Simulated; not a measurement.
Isoelectronic series with 6 electrons, each ion in its NIST ground configuration. All-electron calculation, Dirac Kohn-Sham, PBE, spin-unpolarised, spherical densities, point nucleus; open shells fill j = l - 1/2 first. Program: a radial shooting solver on a logarithmic mesh with Libxc functionals. Total energies (hartree) and mean radii <r> (bohr) (* marks an orbital that is empty in some or all of the ions):

ion     configuration  E (hartree)   2p3/2*    2p1/2    2s1/2    1s1/2
C        [He] 2s2 2p2    -37.76524    1.801    1.799    1.572   0.2706
S10+     [He] 2s2 2p2   -335.85944   0.3800   0.3783   0.4308  0.09647
Sc15+    [He] 2s2 2p2   -599.34851   0.2747   0.2726   0.3154  0.07271
Fe20+    [He] 2s2 2p2   -940.58576   0.2151   0.2125   0.2482  0.05821
Ga25+    [He] 2s2 2p2  -1361.15209   0.1767   0.1737   0.2041  0.04841
Kr30+    [He] 2s2 2p2  -1863.05031   0.1498   0.1463   0.1728  0.04133
Nb35+    [He] 2s2 2p2  -2448.75178   0.1300   0.1260   0.1495  0.03597
Pd40+    [He] 2s2 2p2  -3121.25817   0.1147   0.1103   0.1313  0.03175
Sb45+    [He] 2s2 2p2  -3884.18167   0.1026  0.09765   0.1167  0.02833
Ba50+    [He] 2s2 2p2   -4741.8490  0.09268  0.08727   0.1046  0.02550
Pm55+    [He] 2s2 2p2   -5699.4369  0.08448  0.07855  0.09453  0.02311
Dy60+    [He] 2s2 2p2   -6763.1502  0.07756  0.07109  0.08589  0.02106
Lu65+    [He] 2s2 2p2   -7940.4595  0.07163  0.06462  0.07839  0.01927
Os70+    [He] 2s2 2p2   -9240.4212  0.06649  0.05891  0.07180  0.01769
Tl75+    [He] 2s2 2p2  -10674.1208  0.06199  0.05382  0.06592  0.01627
Rn80+    [He] 2s2 2p2  -12255.2982  0.05802  0.04923  0.06063  0.01499
Pa85+    [He] 2s2 2p2  -14001.2555  0.05448  0.04504  0.05582  0.01383
Cm90+    [He] 2s2 2p2  -15934.2226  0.05130  0.04118  0.05140  0.01275
Md95+    [He] 2s2 2p2  -18083.4952  0.04844  0.03757  0.04729  0.01174
Sg100+   [He] 2s2 2p2  -20488.9620  0.04584  0.03418  0.04344  0.01079

Cost: 20 timed runs behind this needed 0.03 to 0.04 s of wall time each (median 0.03 s), on one thread (processor not recorded).
